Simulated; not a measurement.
The dubnium ion Db96+, configuration [He] 2s2 2p5. Calculated with a radial shooting solver on a logarithmic mesh with Libxc functionals: Dirac Kohn-Sham, LDA (Slater exchange, Perdew-Wang correlation), spin-unpolarised, spherical densities, point nucleus; open shells are shared between the two j in proportion to 2j + 1.

Unscreened Slater integrals over Kohn-Sham orbitals (hartree). Large and small components are both included.

integral          value
F0(2p3/2,2p3/2)  19.405
F2(2p3/2,2p3/2)  9.1994
F0(2p3/2,2p1/2)  21.922
G2(2p3/2,2p1/2)  8.3674
F0(2p3/2,2s1/2)  19.731
G1(2p3/2,2s1/2)  11.186
F0(2p3/2,1s1/2)  26.592
G1(2p3/2,1s1/2)  3.8752
F0(2p1/2,2p1/2)  26.276
F0(2p1/2,2s1/2)  22.636
G1(2p1/2,2s1/2)  10.495
F0(2p1/2,1s1/2)  37.635
G1(2p1/2,1s1/2)  5.3039
F0(2s1/2,2s1/2)  20.543
F0(2s1/2,1s1/2)  30.939
G0(2s1/2,1s1/2)  4.6630
F0(1s1/2,1s1/2)  88.626

Run time: the calculation behind this needed 0.04 s (wall time) on one thread of Intel Xeon Platinum 8488C. The host was shared with other jobs.
